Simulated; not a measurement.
Someone proposes this structure and relaxes it. Li(Me) (intended: SMILES [Li][CH3]), all coordinates scaled by 1.25.

```xyz
5

Li    -1.5614    -0.9374    -1.3096
C      0.1018     0.0657     0.0925
H      0.8316    -0.8492     0.8047
H     -0.3969     0.9318     1.0265
H      1.0249     0.7892    -0.6140
```
Charge 0, spin multiplicity 1.

### Question
What does the optimisation end at, by frozen-core CCSD(T)/def2-TZVP, restricted as run?

### Answer
After 6 energy evaluations the energy has fallen by 2.53 eV and the intended bonds are there. Against the start: Newly counted as bonds: C2–H3 (1.37 → 1.10 Å), C2–H4 (1.37 → 1.10 Å), C2–H5 (1.37 → 1.10 Å). The end point (C3v): minimum.

Final geometry:
```xyz
5

Li    -1.2849    -0.7669    -1.0693
C      0.0955     0.0570     0.0795
H      0.6763    -0.6823     0.6528
H     -0.3227     0.7505     0.8257
H      0.8358     0.6418    -0.4885
```

Frozen core orbitals: 1, fewer than the noble-gas cores hold. Bonds are judged by distance (1.2 times the sum of covalent radii, 1.32 for bridging hydrogen, 1.5 where pieces are held stiffly; atoms across a flat four-ring of two O, N, S or halogen bridges, and doubly bridged s-block atoms, are not joined).
